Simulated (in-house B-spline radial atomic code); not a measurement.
# RPA and G0W0 on PBE0: Og VIII (Og7+)

Configuration [Rn] 5f14 6d10 7s1, highest spin, mean-field start PBE0. Computed with a B-spline radial code for spherical atoms: all electrons, scalar-relativistic (spin-free one-electron X2C), finite nucleus, each spin shell either full or empty, empty states to l = 9 with an (l + 1/2)⁻⁴ tail; G0W0 by contour deformation at full frequency.

The configuration is carried over from the isoelectronic series.

Without the two-electron picture change, the correlation of inner shells comes somewhat too large for so heavy an element.

Command:
```bash
python run_gw.py task.json out
```
Settings (radii: box in bohr, nucleus in fm):
```
Z                        118
electrons                111
configuration            [Rn] 5f14 6d10 7s1
hamiltonian              x2c
method                   pbe0
lmax                     9
rms_radius               6.13519
spin_polarised           True
box_radius               8.41
intervals                65
```

Cost of the run: 22 s on 1 thread of Arm Neoverse N1, on a shared host.

Energies (hartree):

| term | value |
| --- | --- |
| mean-field total | -54315.25333 |
| Hartree-Fock functional on these orbitals | -54296.75643 |
| direct second order | -12.423 |
| second-order exchange | 2.9854 |
| SOSEX correction | 2.8559 |

Task: What is the RPA correlation energy, and what remains with SOSEX?

Result: RPA gives -11.123 hartree (-2.73 eV per electron); RPA + SOSEX gives -8.2675, and the second-order doubles -9.4379 hartree (no singles). SOSEX takes back 26 % of the RPA value.

Quasi-particle levels (eV):

| level | occupied | mean field | Σx - vxc | Σc | QP weight | G0W0 |
| --- | --- | --- | --- | --- | --- | --- |
| 7s up | yes | -102.68 | -3.45 | ? | ? | ? |
| 6d down | yes | -115.44 | -5.69 | -0.89 | 0.958 | -122.02 |
| 7s down | no | -98.23 | 6.93 | -2.93 | 0.972 | -94.23 |

G0W0 = mean field + (Σx - vxc) + Σc, with Σc (partial-wave tail included) taken at the quasi-particle energy. Only the outer levels were computed. Levels of low weight are left out.

Task: Where does G0W0 put 7s up?

Result: At -108.08 eV, with Σc = -1.95 eV and a quasi-particle weight of 0.971.
